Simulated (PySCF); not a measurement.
Predicted microwave data (PBE0-D3(BJ)/def2-SVP geometry optimisation, gas phase (PySCF 2.14.0)) for one isomer of CH5BF3N:

| Property | Result |
| --- | --- |
| Rotational constants | A = 5174, B = 2601, C = 2567 MHz |
| Dipole components | \|μa\| = 5.86 D, \|μb\| = 2.10 D, \|μc\| = 0.00 D |
| Inertial defect | -95.17 u·Å² |
| κ | -0.97 |

Question: Which candidate fits, each taken in the one conformer that was computed?
A. `[NH3+][BH2-]C(F)(F)F`
B. `CN->B(F)(F)F`

Answer: A. It is [NH3+][BH2-]C(F)(F)F, a near-prolate asymmetric top, point group Cs. The candidates at the same level (rigid rotor, commonest isotopes):

```csv
SMILES,A (MHz),B (MHz),C (MHz),μa (D),μb (D),μc (D),Δ (u·Å²),point group,rotor
CN->B(F)(F)F,4695,2659,2637,5.50,3.01,0.05,-106.03,Cs,near-prolate asymmetric top
[NH3+][BH2-]C(F)(F)F,5174,2601,2567,5.86,2.10,0.00,-95.17,Cs,near-prolate asymmetric top
```

`CN->B(F)(F)F` has A 9 % too low. In the right answer the mirror of this Cs structure is the ab plane, so μc vanishes by symmetry (the 0.02 D computed is a residue). No structure here is proved a minimum.

Shape of the structure used: `[NH3+:1][BH2-:2][C:3]([F:4])([F:5])[F:6]`: N1–B2–C3–F4 180°.

Timing: of two timed runs behind this (PBE0-D3(BJ)/def2-SVP geometry optimisation; inputs of 11 atoms), the shorter needed 15 s of wall time and the longer 45 s, on one thread of Arm Neoverse V1 or Intel Xeon 6975P-C. The hosts were shared with other jobs, which can slow a run.
